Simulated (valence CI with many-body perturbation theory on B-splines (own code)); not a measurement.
# Ac⁵⁺: electric-dipole lines

Level of theory: valence CI with perturbative core correlation (CI+MBPT): six valence electrons over a frozen Dirac-Fock core [Xe] 4f14 5d10, a basis of 9 s, 9 p, 8 d, 6 f, 3 g, 1 h functions for each j, with the one-electron correlation potential Σ1, the two-electron term Σ2, the three-electron term Σ3, Breit, model QED; selected CI, second order for the rest, scaled by the run's own slope (own B-spline code, finite nucleus).

With an open or low-lying f shell, different configurations can be misplaced against each other by up to about 5,000 cm⁻¹. No measured levels were compared; by estimate levels hold to about 250 cm⁻¹ or 0.2 % of their energy and the worst to 1 %, as in measured heavy ions of charge 2 to 7; those with d or f electrons hold less well. Among the levels kept, up to 710 cm⁻¹ of a level comes from second order outside the variational space, and about a tenth of that is noise between levels of different J, which matters for small intervals.

Lines 51 to 95 of 95 in falling wavelength, among levels below 208030 cm⁻¹, chosen from the strongest by gf and those to the six lowest levels. Wavelengths and rates use the calculated energies, so an error of 300 cm⁻¹ moves a line at 3173 Å by 0.95 % and its rate by three times that or more. Electric multipoles are in the length gauge, E1 and E2 with the static RPA response of the core. Weak lines are less certain than strong ones. Lines between different terms over intervals too small for the method are left out, as are lines whose strength nearly cancels. The highest levels of a list are the least certain.

Levels are named by their leading jj configuration (3d3/2^4 stands for four electrons in 3d with j = 3/2), which in mixed levels can hold well under half, so a name can repeat and another be missing. Letters in brackets count levels of one name in rising energy.

```tsv
λ vac (Å)	Upper	Lower	A (s⁻¹)	log gf	Branch %
3173	(5f5/2 6s^2 6p1/2 6p3/2^2) J=3 [b]	(6s^2 6p1/2^2 6p3/2 6d3/2) J=3	5.30e+03	-4.25	1.4
3149	(6s^2 6p1/2^2 6p3/2 6d3/2) J=3	(5f5/2 6s^2 6p1/2^2 6p3/2) J=3	5.78e+06	-1.22	1.8
3143	(5f5/2 6s^2 6p1/2 6p3/2^2) J=2 [b]	(6s^2 6p1/2^2 6p3/2 6d5/2) J=2	2.14e+05	-2.80	56.3
2935	(6s^2 6p1/2^2 6p3/2 6d5/2) J=4	(5f5/2 6s^2 6p1/2^2 6p3/2) J=4	6.11e+06	-1.15	16.2
2852	(5f5/2 6s^2 6p1/2 6p3/2^2) J=3 [b]	(6s^2 6p1/2^2 6p3/2 6d3/2) J=2	1.45e+04	-3.91	3.8
2827	(6s^2 6p1/2^2 6p3/2 6d5/2) J=2	(5f5/2 6s^2 6p1/2^2 6p3/2) J=3	3.00e+06	-1.75	0.2
2822	(5f5/2 6s^2 6p1/2 6p3/2^2) J=2 [b]	(6s^2 6p1/2^2 6p3/2 6d3/2) J=3	1.55e+04	-4.03	4.1
2804	(6s 6p1/2^2 6p3/2^3) J=2	(5f7/2 6s^2 6p1/2^2 6p3/2) J=2	1.15e+06	-2.17	0.0
2787	(6s^2 6p1/2^2 6p3/2 6d5/2) J=3	(5f7/2 6s^2 6p1/2^2 6p3/2) J=4	4.57e+07	-0.43	0.3
2746	(5f5/2 6s^2 6p1/2 6p3/2^2) J=2 [b]	(6s^2 6p1/2^2 6p3/2 6d3/2) J=1	6.17e+03	-4.46	1.6
2660	(6s^2 6p1/2^2 6p3/2 6d3/2) J=1	(6s^2 6p3/2^4) J=0	1.04e+04	-4.48	0.0
2655	(6s^2 6p1/2^2 6p3/2 6d5/2) J=4	(5f5/2 6s^2 6p1/2^2 6p3/2) J=3	3.10e+05	-2.53	0.8
2565	(5f5/2 6s^2 6p1/2 6p3/2^2) J=2 [b]	(6s^2 6p1/2^2 6p3/2 6d3/2) J=2	1.32e+04	-4.19	3.5
2287	(6s^2 6p1/2^2 6p3/2 6d5/2) J=3	(5f7/2 6s^2 6p1/2^2 6p3/2) J=3	8.20e+06	-1.35	0.1
2194	(6s^2 6p1/2^2 6p3/2 6d5/2) J=1	(5f5/2 6s^2 6p1/2^2 6p3/2) J=1	3.03e+06	-2.18	0.1
2112	(6s^2 6p1/2^2 6p3/2 6d5/2) J=1	(5f5/2 6s^2 6p1/2^2 6p3/2) J=2	4.40e+05	-3.05	0.0
2098	(6s^2 6p1/2^2 6p3/2 6d5/2) J=3	(5f5/2 6s^2 6p1/2^2 6p3/2) J=2	2.44e+04	-3.95	0.0
2085	(6s 6p1/2^2 6p3/2^3) J=2	(5f7/2 6s^2 6p1/2^2 6p3/2) J=3	2.29e+07	-1.13	0.4
2012	(6s^2 6p1/2^2 6p3/2 6d5/2) J=3	(5f5/2 6s^2 6p1/2^2 6p3/2) J=4	3.50e+06	-1.83	0.0
1995	(6s 6p1/2^2 6p3/2^3) J=2	(5f5/2 6s^2 6p1/2^2 6p3/2) J=1	5.37e+05	-2.80	0.0
1926	(6s 6p1/2^2 6p3/2^3) J=2	(5f5/2 6s^2 6p1/2^2 6p3/2) J=2	4.02e+06	-1.95	0.1
1877	(6s^2 6p1/2^2 6p3/2 6d5/2) J=3	(5f5/2 6s^2 6p1/2^2 6p3/2) J=3	1.24e+05	-3.34	0.0
1738	(6s 6p1/2^2 6p3/2^3) J=2	(5f5/2 6s^2 6p1/2^2 6p3/2) J=3	4.23e+03	-5.02	0.0
1673	(6s^2 6p1/2^2 6p3/2 6d5/2) J=1	(6s^2 6p3/2^4) J=0	1.95e+05	-3.61	0.0
952.7	(6s^2 6p1/2^2 6p3/2 6d3/2) J=1	(6s^2 6p1/2 6p3/2^3) J=2	1.73e+06	-3.15	0.2
943.9	(6s^2 6p1/2^2 6p3/2 6d3/2) J=3	(6s^2 6p1/2 6p3/2^3) J=2	5.70e+05	-3.27	0.2
913.5	(6s^2 6p1/2^2 6p3/2 6d3/2) J=2	(6s^2 6p1/2 6p3/2^3) J=1	2.78e+06	-2.76	1.0
912.7	(6s^2 6p1/2^2 6p3/2 6d5/2) J=2	(6s^2 6p1/2 6p3/2^3) J=2	1.65e+07	-1.99	1.2
892.5	(6s^2 6p1/2^2 6p3/2 6d3/2) J=1	(6s^2 6p1/2 6p3/2^3) J=1	1.20e+06	-3.37	0.2
879.5	(6s^2 6p1/2^2 6p3/2 6d3/2) J=0	(6s^2 6p1/2 6p3/2^3) J=1	5.89e+06	-3.17	21.6
857.4	(6s^2 6p1/2^2 6p3/2 6d5/2) J=2	(6s^2 6p1/2 6p3/2^3) J=1	2.98e+07	-1.78	2.2
786.5	(6s^2 6p1/2^2 6p3/2 6d5/2) J=1	(6s^2 6p1/2 6p3/2^3) J=2	2.18e+07	-2.22	0.7
784.5	(6s^2 6p1/2^2 6p3/2 6d5/2) J=3	(6s^2 6p1/2 6p3/2^3) J=2	2.74e+06	-2.75	0.0
759.2	(6s 6p1/2^2 6p3/2^3) J=2	(6s^2 6p1/2 6p3/2^3) J=2	9.83e+07	-1.37	1.7
745.0	(6s^2 6p1/2^2 6p3/2 6d5/2) J=1	(6s^2 6p1/2 6p3/2^3) J=1	2.73e+07	-2.17	0.9
720.5	(6s 6p1/2^2 6p3/2^3) J=2	(6s^2 6p1/2 6p3/2^3) J=1	8.47e+07	-1.48	1.5
636.6	(6s^2 6p1/2^2 6p3/2 6d3/2) J=1	(6s^2 6p1/2^2 6p3/2^2) J=0	6.72e+07	-1.91	9.2
592.0	(6s^2 6p1/2^2 6p3/2 6d3/2) J=2	(6s^2 6p1/2^2 6p3/2^2) J=2	2.58e+08	-1.17	89.9
583.1	(6s^2 6p1/2^2 6p3/2 6d3/2) J=1	(6s^2 6p1/2^2 6p3/2^2) J=2	6.40e+08	-1.01	87.8
579.8	(6s^2 6p1/2^2 6p3/2 6d3/2) J=3	(6s^2 6p1/2^2 6p3/2^2) J=2	2.89e+08	-0.99	90.4
567.9	(6s^2 6p1/2^2 6p3/2 6d5/2) J=2	(6s^2 6p1/2^2 6p3/2^2) J=2	1.26e+09	-0.52	95.0
557.9	(6s^2 6p1/2^2 6p3/2 6d5/2) J=1	(6s^2 6p1/2^2 6p3/2^2) J=0	2.37e+09	-0.48	79.7
516.3	(6s^2 6p1/2^2 6p3/2 6d5/2) J=1	(6s^2 6p1/2^2 6p3/2^2) J=2	5.25e+08	-1.20	17.6
515.5	(6s^2 6p1/2^2 6p3/2 6d5/2) J=3	(6s^2 6p1/2^2 6p3/2^2) J=2	1.44e+10	0.60	99.6
504.4	(6s 6p1/2^2 6p3/2^3) J=2	(6s^2 6p1/2^2 6p3/2^2) J=2	5.52e+09	0.02	96.3
```

(1) How does gf follow from A for the line at 592.0 Å?

## Answers

(1) gf = 1.4992 × (2J+1)_upper × A / σ², with σ = 168923 cm⁻¹ and 2J+1 = 5: gf = 0.0679.

The calculation behind this took 39 min on one thread of Intel Xeon at 2.3 GHz. The host was shared, so the time is rough.
